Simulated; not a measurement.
Reactions of CH$_{7}$BO$_{2}$SSi (`COB(S)O[SiH3]`).

Calculated with an electronic-structure code (gas phase, PBE0-D4/def2-TZVP geometries, no zero-point term in ΔE). CCSD(T)/CBS adds triple-zeta CCSD(T) − MP2 to the extrapolated MP2 energy (def2 sets, frozen cores). This one scheme is used for every species. DFT in def2-TZVPP. B3LYP here is the variant with VWN-RPA as its local correlation; programs differ in this. For Mg outer-core shells are correlated without core-valence functions, which leaves a few kJ/mol of doubt a bond. One conformer a species, not always the lowest.

```
                                                          reaction  B3LYP-D4 (kJ/mol)  ωB97M-V (kJ/mol)  CCSD/CBS(def2) (kJ/mol)  CCSD(T)/CBS(def2) (kJ/mol)
 `COB(S)O[SiH3]` + `CO[SiH](C)C` → `COB(S)OC` + `C[SiH](C)O[SiH3]`                -20               -21                      -22                         -22
                    `COB(S)O[SiH3]` + H–F → `FB(S)O[SiH3]` + CH₃OH                -12               -13                       -9                          -6
                             `COB(S)O[SiH3]` → `[SiH3]OBS` + `C=O`                228               237                      235                         234
                     `COB(S)O[SiH3]` + H–F → `COB(F)O[SiH3]` + H₂S                -84               -86                      -84                         -78
                     `COB(S)O[SiH3]` + H₂O → `COB(O)S` + `O[SiH3]`                  4                 0                        4                           5
                    `COB(S)O[SiH3]` + NH₃ → `NB(S)O[SiH3]` + CH₃OH                 30                29                       28                          30
                            `COB(S)O[SiH3]` → `COB(O)S` + `[SiH2]`                321               316                      320                         322
`COB(S)O[SiH3]` + `[OH][Mg][Cl]` → `[SiH3][O][Mg][Cl]` + `COB(O)S`                -30               -33                      -35                         -35
 `COB(S)O[SiH3]` + `OB1N[SiH2]1` → `[SiH3]OB1N[SiH2]1` + `COB(O)S`                 -9               -10                      -11                         -11
 `COB(S)O[SiH3]` + `BN[SiH2]Cl` → `BN([SiH3])[SiH2]Cl` + `COB(O)S`                 50                45                       47                          45
```

Largest T1 diagnostic: 0.015, for `C=O`.

Wall-clock times of runs on species here (2 to 15 atoms): PBE0-D4/def2-TZVPP single point (23 runs), 0.15 to 7 s each on 2 to 4 threads, plus one NVIDIA H100 GPU for 3 of the runs; B97M-V/def2-TZVPP single point (18 runs), 0.45 to 18 s each on 2 to 4 threads; CCSD(T)/def2-TZVPP single point (23 runs), 0.25 s to 10 min each on 2 to 4 threads, plus one NVIDIA H100 GPU for 5 of the runs; PBE0-D4/def2-TZVP vibrational analysis (18 runs), 0.8 s to 3.8 min each on 2 to 4 threads, plus one NVIDIA H100 GPU for one of the runs. They ran on various AMD EPYC and Arm Neoverse processors (where recorded). Some hosts and some GPUs were shared with other jobs. The program was a development build.
